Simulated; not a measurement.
`O[SiH](F)NBS` + `[CH3][Al]([SiH3])[Cl]` → `[CH3][Al]([Cl])[BH]S` + `O[SiH](F)N[SiH3]`  (redistribution)

Gas-phase electronic energies from the program, PBE0-D4/def2-TZVP geometries. CCSD(T)/CBS is the MP2 limit (def2-TZVPP, def2-QZVPP) plus CCSD(T) − MP2 in def2-TZVPP, frozen cores. Functionals use def2-TZVPP. One conformer a species, not always the lowest.

`O[SiH](F)NBS`:

Z-matrix (Å, degrees):
```
Si
F 1 1.595
N 1 1.725 2 104.0
O 1 1.622 2 112.0 3 -121.4
H 1 1.469 2 108.0 3 122.4
B 3 1.409 1 125.5 2 -169.0
H 3 1.012 1 116.0 2 14.3
H 4 0.959 1 118.9 2 73.2
S 6 1.807 3 120.4 1 -178.2
H 6 1.194 3 119.7 1 2.0
H 9 1.340 6 96.6 3 -180.0
```

`[CH3][Al]([SiH3])[Cl]`:

Cartesian coordinates in Å:
```
C 1.226 0.580 -1.398
Al 0.324 -0.670 -0.217
Si -1.366 -0.053 1.446
Cl 0.821 -2.717 -0.355
H 1.762 1.339 -0.819
H 0.500 1.116 -2.018
H 1.941 0.085 -2.059
H -1.884 -1.223 2.206
H -2.523 0.620 0.788
H -0.801 0.921 2.425
```

`[CH3][Al]([Cl])[BH]S`:

Z-matrix (Å, degrees):
```
C
Al 1 1.948
H 1 1.096 2 110.4
H 1 1.092 2 111.7 3 119.1
H 1 1.094 2 112.3 3 -119.2
Cl 2 2.113 1 117.0 3 -98.4
B 2 2.118 1 123.5 3 79.5
S 7 1.765 2 120.6 1 -8.8
H 7 1.195 2 127.3 1 171.8
H 8 1.347 7 101.2 2 0.8
```

`O[SiH](F)N[SiH3]`:

Z-matrix (Å, degrees):
```
Si
F 1 1.597
N 1 1.705 2 103.7
O 1 1.628 2 111.6 3 122.1
H 1 1.472 2 108.1 3 -123.2
Si 3 1.737 1 128.4 2 -10.9
H 3 1.010 1 116.4 2 172.6
H 4 0.959 1 118.2 2 -67.5
H 6 1.486 3 112.2 1 73.5
H 6 1.484 3 111.0 1 -47.7
H 6 1.486 3 106.9 1 -167.4
```

```json
{"species": "`O[SiH](F)NBS`", "ωB97M-V energy (Eh)": "-945.60716"}
{"species": "`[CH3][Al]([SiH3])[Cl]`", "ωB97M-V energy (Eh)": "-1033.85893"}
{"species": "`[CH3][Al]([Cl])[BH]S`", "ωB97M-V energy (Eh)": "-1166.83290"}
{"species": "`O[SiH](F)N[SiH3]`", "ωB97M-V energy (Eh)": "-812.60336"}
```

(1) Work out ΔE.

Largest T1 diagnostic among the species: 0.013.

Answers

(1) ΔE = (-1166.83290) + (-812.60336) − (-945.60716) − (-1033.85893) = 0.02983 Eh = +18.7 kcal/mol. CCSD(T)/CBS gives +18.3 kcal/mol.

Wall-clock times of runs on species here (10 to 11 atoms): PBE0-D4/def2-TZVPP single point (4 runs), 1.9 to 6.5 s each; B97M-V/def2-TZVPP single point (3 runs), 4.4 to 17 s each; wB97M-V/def2-TZVPP single point (4 runs), 6.5 to 22 s each; PBE0-D4/def2-TZVP relaxation (4 runs), 13 s to 3 min each; PBE0-D4/def2-TZVP vibrational analysis (3 runs), 76 s to 4.2 min each; CCSD(T)/def2-TZVPP single point (4 runs), 37 s to 3.4 min each. They ran on 2 to 4 threads of various AMD EPYC and Arm Neoverse processors (where recorded). Some hosts were shared, so the times are rough. The program was a development build.
